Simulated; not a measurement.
The structure below was handed to an optimiser as a first guess. Ge3Si2, start arrangement: linear chain, atoms in the order Si-Ge-Ge-Si-Ge.

```xyz
5

Si     0.0000     0.0000    -4.7782
Ge     0.0000     0.0000    -2.3891
Ge     0.0000     0.0000     0.0000
Si     0.0000     0.0000     2.3891
Ge     0.0000     0.0000     4.7782
```
Charge 0, spin multiplicity 1.

Problem. Where does a relaxation with PBE-D3(BJ)/def2-TZVP, restricted take it?

Solution. After 5 energy evaluations the energy has fallen by 14.6 kcal/mol and the network of the start is kept, and the end is a linear chain Si–Ge–Ge–Si–Ge. The end point (C∞v): saddle of order 2 or more (58i, 58i, 24i, 24i cm⁻¹; values under 40i may be noise). The lowest imaginary mode moves mainly Si4. The symmetry of the start probably held the run here.
Displaced along the imaginary mode, the structure relaxes by a further 58.1 kcal/mol and now the atoms rearrange to a network that is planar, 7 bonds (2 Ge with 3 neighbours, 1 Ge with 4 neighbours, 2 Si with 2 neighbours). Newly counted as bonds: Si1–Ge3 (4.45 → 2.49 Å), Ge2–Ge5 (6.69 → 2.46 Å), Ge3–Ge5 (4.43 → 2.54 Å). The end point (C2v): minimum.

Final geometry:
```xyz
5

Si     0.0000    -0.2060    -2.5714
Ge     0.0000     1.4301    -0.9475
Ge     0.0000    -0.9993    -0.2089
Si     0.0000    -1.2408     2.2695
Ge     0.0000     0.9178     1.4584
```

Another start of this set ends 45.2 kcal/mol lower at this level (three-dimensional, 6 bonds (3 Ge with 2 neighbours, 2 Si with 3 neighbours); a trigonal bipyramid with Si at the apices). The multiplicity was held at 1; other spin states were not compared, and one may lie lower. Bonds are judged by distance (1.2 times the sum of covalent radii, 1.32 for bridging hydrogen, 1.5 where pieces are held stiffly; atoms across a flat four-ring of two O, N, S or halogen bridges, and doubly bridged s-block atoms, are not joined).
